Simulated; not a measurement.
Q: Coulomb parameter of the 5d shell of the osmium ion Os2+ in the model configuration [Xe] 4f14 5d5 6p1, as a second difference U = [E(n + 0.5) + E(n - 0.5) - 2 E(n)] / (0.5)^2 with all orbitals relaxed. "Bare": the charge of the atom changes with n. "Screened": the 6p shell takes up the change at fixed total charge, which measures U(5d,5d) + U(6p,6p) - 2 U(5d,6p). Calculated with a radial shooting solver on a logarithmic mesh with Libxc functionals: scalar-relativistic Kohn-Sham, PBEsol, spin-unpolarised, spherical densities, finite nucleus; Fermi nuclear charge, rms radius 5.4126 fm. Estimate both.

A: U(bare) = 11.693 eV, U(screened by 6p) = 1.976 eV, against the Slater integral F0(5d,5d) = 15.039 eV with frozen orbitals.

Cost: 5 timed runs behind this took 0.16 to 0.17 s of wall time each (median 0.16 s), on one thread (processor not recorded).
